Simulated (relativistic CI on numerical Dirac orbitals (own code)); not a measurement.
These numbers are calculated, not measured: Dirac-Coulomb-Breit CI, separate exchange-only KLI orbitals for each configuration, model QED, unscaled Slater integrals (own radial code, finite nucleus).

CI space (outside the closed core [Ar] 3d10): 4s2 4p6, 4s2 4p5 4d, 4s2 4p5 4f, 4s 4p6 4d, 4s 4p6 4f, 4s2 4p5 5s, 4p6 4d 4f, 4s2 4p5 5p, 4s2 4p5 5d, 4s 4p6 5s, 4s2 4p5 5f, 4s2 4p5 5g, 4s 4p6 5p, 4p6 4f 5s, 4s 4p6 5d, 4s2 4p5 6s, 4s 4p6 5f, 4s2 4p5 6p, 4s 4p6 5g, 4s2 4p5 6d, 4s2 4p5 6f, 4p6 4d2, 4p5 4d3, 4p5 4d2 4f, 4p5 4d2 5s, 4p5 4d2 5p, 4p6 4f2, 4p5 4d 4f2, 4p5 4f3, 4p5 4f2 5s, 4p5 4f2 5p, 4p6 4d 5s, 4p5 4d 4f 5s, 4p5 4d 5s2, 4p5 4d 5s 5p. Double excitations out of closed p, d and f shells are left out; levels of such configurations are missing from the list, as are those of other unlisted configurations, and high levels can miss mixing partners. These lack a partner that the ground configuration has and come out too high: 4s2 4p5 5d, 4s2 4p5 5f, 4s2 4p5 5g, 4s2 4p5 6s, 4s2 4p5 6p.

At this charge energies of transitions that change n are usually good to better than 1 %, and those within a shell (Δn = 0) to a few per cent.

Outline of the computed level scheme of Bh LXXII. Lowest level of each configuration: 4s2 4p6 1S_0 at 0.00 eV; 4s2 4p5 4d 3P°_0 at 271.95 eV; 4s2 4p5 4f 3D_1 at 737.06 eV; 4s 4p6 4d 3D_1 at 1216.16 eV; 4s 4p6 4f 3F°_2 at 1678.58 eV; 4s2 4p5 5s 3P°_2 at 1761.54 eV; 4s2 4p5 5p 3P_1 at 1862.38 eV; 4s2 4p5 5d 3P°_0 at 2325.43 eV.

Some strong electric-dipole decays among the lowest 45 levels: 4s2 4p5 5s 1P°_1 → 4s2 4p6 1S_0 (4.1e+13 s⁻¹); 4s2 4p5 4d 3D°_1 → 4s2 4p6 1S_0 (3.1e+13 s⁻¹); 4s2 4p5 5p 3D_2 → 4s2 4p5 4d 3F°_3 (2.3e+13 s⁻¹); 4s 4p6 4d 3D_2 → 4s2 4p5 4d 3F°_3 (2.2e+13 s⁻¹); 4s 4p6 4f 3F°_3 → 4s2 4p5 4f 3G_4 (2.0e+13 s⁻¹); 4s 4p6 4f 3F°_4 → 4s2 4p5 4f 3G_5 (2.0e+13 s⁻¹); 4s 4p6 4d 3D_3 → 4s2 4p5 4d 3F°_4 (2.0e+13 s⁻¹); 4s2 4p5 5p 3D_3 → 4s2 4p5 4d 3F°_4 (1.4e+13 s⁻¹).

LS names give the leading component of a level, which can be under half, so a name can repeat, a term be missing and a line seem to break the LS rules.

The calculation behind this took 2.8 s of wall time on one thread of AMD EPYC 9R45 (Zen 5). The host was shared with other jobs.
